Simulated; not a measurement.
Nudged elastic band run: BF2H3O

The input (input.yaml):

```yaml
crystal:
  periodic: [false, false, false]
  atoms:
    - { symbol: B, position_ang: [-0.036261, -0.684107, 0.007673] }
    - { symbol: O, position_ang: [0.045268, -0.402149, 1.326077] }
    - { symbol: H, position_ang: [-0.821407, -0.212909, 1.705274] }
    - { symbol: F, position_ang: [1.062074, -0.965901, -0.665909] }
    - { symbol: F, position_ang: [-1.198387, -0.685913, -0.637721] }
    - { symbol: H, position_ang: [-0.01179, 2.975944, 1.276381] }
    - { symbol: H, position_ang: [0.172202, 2.255834, 1.313827] }
basis:
  gaussian: { orbitals: "6-31G*" }
hamiltonian:
  xc: pbe0
  dispersion: d4
neb:
  order_check: false
  images: 5
  f_tol: 0.05
  max_iterations: 60
  final_atoms:
    - { symbol: B, position_ang: [0.12992849, 0.50170237, -0.08728609] }
    - { symbol: O, position_ang: [-0.26256914, 0.48404782, 1.67939481] }
    - { symbol: H, position_ang: [0.13456161, -0.35060851, 1.97877976] }
    - { symbol: F, position_ang: [0.87681075, -0.63196978, -0.13957757] }
    - { symbol: F, position_ang: [-1.13142418, 0.38108934, -0.57741074] }
    - { symbol: H, position_ang: [0.68819974, 1.55370354, -0.21473642] }
    - { symbol: H, position_ang: [-1.22380826, 0.34283422, 1.68643824] }
  initial_path:
    images:
      - { positions_ang: [[-0.036261, -0.684107, 0.007673], [0.045268, -0.402149, 1.326077], [-0.821407, -0.212909, 1.705274], [1.062074, -0.965901, -0.665909], [-1.198387, -0.685913, -0.637721], [-0.01179, 2.975944, 1.276381], [0.172202, 2.255834, 1.313827]] }
      - { positions_ang: [[-0.02569728, -0.47966171, 0.01910831], [0.02929793, -0.22367201, 1.48075432], [-0.85262564, -0.17401623, 1.85594741], [1.08729111, -0.69759179, -0.64835038], [-1.18169493, -0.50181156, -0.62978284], [0.01866662, 2.44585297, 0.96587759], [0.13646118, 1.91169933, 1.28204759]] }
      - { positions_ang: [[-0.01513357, -0.27521642, 0.03054362], [0.01332787, -0.04519503, 1.63543164], [-0.88384427, -0.13512346, 2.00662082], [1.11250822, -0.42928258, -0.63079176], [-1.16500286, -0.31771012, -0.62184468], [0.04912324, 1.91576194, 0.65537417], [0.10072037, 1.56756466, 1.25026819]] }
      - { positions_ang: [[-0.00456985, -0.07077112, 0.04197893], [-0.0026422, 0.13328196, 1.79010897], [-0.91506291, -0.09623068, 2.15729423], [1.13772534, -0.16097337, -0.61323314], [-1.14831079, -0.13360868, -0.61390652], [0.07957986, 1.38567091, 0.34487076], [0.06497955, 1.22343, 1.21848878]] }
      - { positions_ang: [[0.04026293, 0.12005337, -0.00110941], [-0.08928451, 0.25020391, 1.75320425], [-0.56518807, -0.18102329, 2.09778941], [1.05075381, -0.31797218, -0.45534795], [-1.14268192, 0.03795732, -0.60174126], [0.28245315, 1.44168179, 0.15833503], [-0.36461639, 0.92989807, 1.37447193]] }
      - { positions_ang: [[0.08509571, 0.31087787, -0.04419775], [-0.17592683, 0.36712587, 1.71629953], [-0.21531323, -0.2658159, 2.03828458], [0.96378228, -0.47497098, -0.29746276], [-1.13705305, 0.20952333, -0.589576], [0.48532645, 1.49769267, -0.02820069], [-0.79421232, 0.63636614, 1.53045509]] }
      - { positions_ang: [[0.12992849, 0.50170237, -0.08728609], [-0.26256914, 0.48404782, 1.67939481], [0.13456161, -0.35060851, 1.97877976], [0.87681075, -0.63196978, -0.13957757], [-1.13142418, 0.38108934, -0.57741074], [0.68819974, 1.55370354, -0.21473642], [-1.22380826, 0.34283422, 1.68643824]] }
```

Command:

```bash
$ dft run input.yaml --threads 1 --pin off --max-ram 2048MiB --backend cpu --events-out ev --progress --plain --runs-dir out
```

Output, in part (warnings, iteration lines, the closing report on the highest movable image, with atoms numbered from 0):

```
NEB end point (image 0): max|allowed force component| = 2.440e-2 eV/Å (the criterion of neb.relax_end_points is 1.000e-2)
NEB end point (image 6): max|allowed force component| = 2.371e-2 eV/Å (the criterion of neb.relax_end_points is 1.000e-2)
NEB iter   1: max|band force component| = 3.625e1 eV/Å  barrier→ = 8.8697 eV  barrier← = 8.0441 eV  Δτ_max = 0.2000 Å  (163 SCF iters)
NEB iter   2: max|band force component| = 4.441e0 eV/Å  barrier→ = 2.3104 eV  barrier← = 1.4849 eV  Δτ_max = 0.2000 Å  (144 SCF iters)
NEB iter   3: max|band force component| = 9.523e0 eV/Å  barrier→ = 2.0770 eV  barrier← = 1.2515 eV  Δτ_max = 0.1002 Å  (133 SCF iters)
NEB iter   4: max|band force component| = 1.526e0 eV/Å  barrier→ = 1.9744 eV  barrier← = 1.1488 eV  Δτ_max = 0.1011 Å  (133 SCF iters)
NEB iter   5: max|band force component| = 5.956e-1 eV/Å  barrier→ = 1.9587 eV  barrier← = 1.1331 eV  Δτ_max = 0.1006 Å  (125 SCF iters)
NEB iter   6: max|band force component| = 9.547e-1 eV/Å  barrier→ = 1.9988 eV  barrier← = 1.1733 eV  CI = image 3  Δτ_max = 0.1227 Å  (126 SCF iters)
NEB iter   7: max|band force component| = 3.502e-1 eV/Å  barrier→ = 2.0534 eV  barrier← = 1.2279 eV  CI = image 3  Δτ_max = 0.0339 Å  (127 SCF iters)
NEB iter   8: max|band force component| = 1.331e-1 eV/Å  barrier→ = 2.0418 eV  barrier← = 1.2163 eV  CI = image 3  Δτ_max = 0.0320 Å  (118 SCF iters)
NEB iter   9: max|band force component| = 9.399e-2 eV/Å  barrier→ = 2.0359 eV  barrier← = 1.2103 eV  CI = image 3  Δτ_max = 0.0297 Å  (117 SCF iters)
NEB iter  10: max|band force component| = 5.453e-2 eV/Å  barrier→ = 2.0350 eV  barrier← = 1.2095 eV  CI = image 3  Δτ_max = 0.0159 Å  (116 SCF iters)
NEB iter  11: max|band force component| = 5.659e-2 eV/Å  barrier→ = 2.0349 eV  barrier← = 1.2093 eV  CI = image 3  Δτ_max = 0.0080 Å  (113 SCF iters)
NEB iter  12: max|band force component| = 2.270e-2 eV/Å  barrier→ = 2.0348 eV  barrier← = 1.2092 eV  CI = image 3  Δτ_max = 0.0000 Å  (223 SCF iters)
Total energy: -8199.26425472 eV, -301.3174037000 hartree
Atom 0 at     0.011793     0.176070     0.133382 Å, force     0.001021     0.005860     0.003106 eV/Å
Atom 1 at     0.017775     0.029431     1.672417 Å, force    -0.002447    -0.001138     0.001327 eV/Å
Atom 2 at    -0.881408    -0.197941     1.960853 Å, force     0.000755    -0.000081     0.000588 eV/Å
Atom 3 at     1.126417    -0.291580    -0.432066 Å, force     0.000816     0.000954    -0.001631 eV/Å
Atom 4 at    -1.181715    -0.158968    -0.392653 Å, force    -0.001163    -0.000523    -0.000500 eV/Å
Atom 5 at     0.092133     1.549407     0.203247 Å, force     0.000463    -0.006156     0.002428 eV/Å
Atom 6 at     0.026704     1.174380     1.180423 Å, force     0.000555     0.001085    -0.005318 eV/Å
Dipole moment:    -0.318739     0.222123     0.437802 e Å
```

The run converged. Neighbouring images differ by up to 1.9 eV, so the band resolves the path poorly. A vibrational analysis at the climbing image gives one clearly imaginary mode, 1465i cm⁻¹: a first-order saddle point. The orbitals stay closed-shell, which can raise the energy where a bond breaks towards radicals; this wasn't checked here.

Final band (atoms are numbered from 1 in the order of the input):

```
image  path coordinate (Å)  energy (eV)  H6–H7 (Å)  B1–H6 (Å)  O2–H7 (Å)
    0                 0.00         0.00       0.74       3.87       2.66
    1                 0.98         0.01       0.74       3.21       2.75
    2                 1.97         0.18       0.75       2.29       2.19
    3                 2.95         2.03       1.05       1.38       1.25
    4                 3.95         0.89       2.24       1.21       0.97
    5                 4.95         0.86       2.59       1.20       0.97
    6                 5.94         0.83       2.96       1.20       0.97
```

Run time: 99 s on 1 thread of Arm Neoverse V2, on a shared host, peak memory 0.11 GiB.
